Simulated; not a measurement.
Pb II, 81 electrons, occupied as [Hg] 6p1.

Calculated with a radial shooting solver on a logarithmic mesh with Libxc functionals: Dirac Kohn-Sham, PBE, spin-unpolarised, spherical densities, finite nucleus; open shells are shared between the two j in proportion to 2j + 1; Fermi nuclear charge, rms radius 5.5012 fm.

Energy parts (eV):
part                       energy
total                  -569327.33
kinetic                 662010.90
electron-nucleus      -1439775.94
Hartree                 219048.45
exchange-correlation    -10610.73

Orbitals (lengths in bohr, moments of r in powers of bohr; <r^-3> diverges for s and p1/2):
| orbital | occ. | eigenvalue (eV) | <1/r> | <r^4> | <r^-3> | <r^2> | small-component weight |
|---|---|---|---|---|---|---|---|
| 1s1/2 | 2 | -87925.05 | 101.2 | 3.540e-07 | - | 0.0003576 | 9.78e-02 |
| 2s1/2 | 2 | -15720.20 | 25.04 | 0.00005073 | - | 0.005367 | 2.26e-02 |
| 2p1/2 | 2 | -15103.67 | 25.01 | 0.00002987 | - | 0.003775 | 2.27e-02 |
| 2p3/2 | 4 | -12914.40 | 19.97 | 0.00004820 | 23390 | 0.004956 | 1.99e-02 |
| 3s1/2 | 2 | -3779.067 | 9.185 | 0.001831 | - | 0.03477 | 7.59e-03 |
| 3p1/2 | 2 | -3499.245 | 9.099 | 0.001585 | - | 0.03159 | 7.54e-03 |
| 3p3/2 | 4 | -3010.796 | 7.780 | 0.002253 | 5523 | 0.03792 | 6.75e-03 |
| 3d3/2 | 4 | -2548.304 | 7.680 | 0.001477 | 969.3 | 0.02892 | 6.63e-03 |
| 3d5/2 | 6 | -2444.346 | 7.387 | 0.001640 | 791.2 | 0.03064 | 6.42e-03 |
| 4s1/2 | 2 | -861.4234 | 3.901 | 0.04011 | - | 0.1668 | 2.61e-03 |
| 4p1/2 | 2 | -740.0082 | 3.792 | 0.04229 | - | 0.1691 | 2.52e-03 |
| 4p3/2 | 4 | -620.4505 | 3.336 | 0.05919 | 1358 | 0.2003 | 2.21e-03 |
| 4d3/2 | 4 | -422.0618 | 3.139 | 0.06835 | 216.3 | 0.2083 | 2.01e-03 |
| 4d5/2 | 6 | -399.7439 | 3.036 | 0.07553 | 172.4 | 0.2190 | 1.93e-03 |
| 4f5/2 | 6 | -142.9627 | 2.696 | 0.1160 | 37.88 | 0.2435 | 1.57e-03 |
| 4f7/2 | 8 | -137.9316 | 2.656 | 0.1227 | 35.88 | 0.2503 | 1.54e-03 |
| 5s1/2 | 2 | -151.2989 | 1.619 | 0.9647 | - | 0.8187 | 7.02e-04 |
| 5p1/2 | 2 | -109.8497 | 1.496 | 1.310 | - | 0.9402 | 6.15e-04 |
| 5p3/2 | 4 | -87.5208 | 1.328 | 1.939 | 249.5 | 1.140 | 5.18e-04 |
| 5d3/2 | 4 | -30.3676 | 1.034 | 6.119 | 25.88 | 1.886 | 3.26e-04 |
| 5d5/2 | 6 | -27.7747 | 0.9939 | 7.178 | 19.98 | 2.033 | 3.04e-04 |
| 6s1/2 | 2 | -19.1811 | 0.5711 | 49.89 | - | 5.706 | 1.06e-04 |
| 6p1/2 | 0.333333 | -11.2277 | 0.4584 | 123.7 | - | 8.758 | 6.70e-05 |
| 6p3/2 | 0.666667 | -9.3770 | 0.4027 | 197.1 | 19.91 | 11.08 | 5.21e-05 |

The highest occupied level is 6p3/2 at -9.377 eV. The density falls to 0.001 e/bohr^3 at r = 4.22 bohr. Summed over all electrons, <r^2> = 57.25 bohr^2, which gives a Langevin (diamagnetic) susceptibility term of -45.3 x 10^-6 cm^3/mol. The electron density at the nucleus is 2.736e+06 e/bohr^3.

Run time: the calculation behind this needed 0.23 s of wall time on one thread (processor not recorded).
